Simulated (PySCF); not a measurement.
**C2H3GaO2**

C2H3GaO2 is a small molecule, neutral, singlet. The structure, one conformer, was relaxed in the gas phase by PBE0-D3(BJ)/def2-SVP. No frequency run checks that it is a minimum.

SMILES: C#[C][Ga]([OH])[OH]

Coordinates in Å:
```
O1     -1.300   -1.232    1.106
Ga2    -0.613   -0.091   -0.071
O3     -1.772    0.592   -1.220
C4      1.219    0.393   -0.137
C5      2.401    0.686   -0.162
H6     -0.664   -1.596    1.731
H7     -2.670    0.271   -1.084
H8      3.444    0.949   -0.190
```

Shieldings: GIAO PBE0/pcSseg-2. Shifts are against computed references at the same level: C TMS (σ 184.1 ppm), H TMS (σ 31.24 ppm). Core levels by delta-SCF with SCAN, pcX-2 on the ionised atom and pcseg-1 elsewhere, spin-free X2C; from the vacuum level, for chosen atoms.

Question: Give the shieldings and core levels atom by atom.

Answer: 
```
atoms   bonded to  σ (ppm)  δ (ppm)  core level (eV)
   O1  1 Ga + 1 H    264.5        -        1s 538.08
  Ga2   1 C + 2 O   1450.2        -                -
   O3  1 Ga + 1 H    280.5        -        1s 538.09
   C4  1 C + 1 Ga     97.8     86.4                -
   C5   1 C + 1 H     79.1    105.1                -
   H6         1 O    29.23     2.02                -
   H7         1 O    29.54     1.70                -
   H8         1 C    29.30     1.95                -
```

Values are those of this one static structure; atoms that internal rotation interchanges would show their mean in an NMR spectrum.

Core levels of C4, C5 are left out, their hole states being strongly spin-contaminated.

Question: By CAM-B3LYP/def2-SVPD (TDDFT singlets, Tamm-Dancoff triplets, ionisation by delta-SCF), where does absorption start, and what does vertical ionisation take?

Answer: The first singlet with intensity lies at 6.06 eV (f 0.016); what lies below it is dark. The lowest singlet lies at 5.61 eV (f 0.000), the strongest of the first 6 at 7.13 eV (f 0.020), the lowest triplet at 4.77 eV; vertical ionisation takes 11.07 eV.

Shieldings and excitations lack spin-orbit coupling, which matters at and next to atoms heavier than Zn.

The 3 runs behind this took 2.6 min in all, one thread each of Arm Neoverse V1 on a shared host, launched as `OMP_NUM_THREADS=1 python cluster_run.py task.json out`.
